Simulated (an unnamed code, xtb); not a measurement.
Molecule: CuCl$_{2}$, charge -1, multiplicity 1. SMILES: [Cl][Cu-][Cl]

Atoms: Cu1, Cl2, Cl3. Bonds: Cu1-Cl2, Cu1-Cl3.

Optimised bond lengths (Å) and angles (degrees) at several levels: GFN1-xTB with xtb; B3LYP-D3(BJ)/def2-TZVP with the unnamed code; MP2/def2-TZVP with the unnamed code.

| coordinate | GFN1-xTB | B3LYP-D3(BJ)/def2-TZVP | MP2/def2-TZVP |
|---|---|---|---|
| Cu1-Cl2 | 2.148 | 2.159 | 2.110 |
| Cl2-Cu1-Cl3 | 180.0 | 180.0 | 180.0 |
